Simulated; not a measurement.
Results of a calculation; reference values are marked as such.
These are the eigenvalues of the occupied orbitals of an atom or ion with whole-number occupations (eV). Level of theory: non-relativistic Kohn-Sham, TPSS, spin-polarised, spherical densities, point nucleus; meta-GGA in the generalised Kohn-Sham scheme (a radial shooting solver on a logarithmic mesh with Libxc functionals).

1s down: -134885.8
1s up: -134885.8
2s up: -24080.78
2s down: -24080.69
2p up: -23404.24
2p down: -23404.17
3s up: -6365.632
3s down: -6365.611
3p up: -6024.979
3p down: -6024.958
3d up: -5390.546
3d down: -5390.493
4s up: -1738.768
4s down: -1738.734
4p up: -1573.448
4p down: -1573.404
4d up: -1263.928
4d down: -1263.863
4f up: -829.5907
4f down: -829.5253
5s up: -404.9817
5s down: -404.8678
5p up: -335.0615
5p down: -334.9550
5d up: -209.4610
5d down: -209.3469
6s up: -66.9695
6s down: -65.5209
5f up: -54.4407
5f down: -54.1265
6p up: -46.2746
6p down: -44.5511
6d up: -15.8175
7s up: -11.2404
7s down: -10.3307

Which element is it, and in what charge state? The configuration may be excited. Open shells, if any, are filled with parallel spins first.

Answer. Z = 106, seaborgium, charge +1: Sg+ in [Rn] 5f14 6d3 7s2. The list shows which subshells hold electrons but not how many an open one holds; the 1s level, -4957 hartree, gives Z - s = 99.6 by -(Z - s)^2/2, which with screening narrows Z to a few neighbours, and the depths of the outer levels then fix element, charge and occupations together.

The calculation behind this took 0.36 s (wall time) on one thread (processor not recorded).
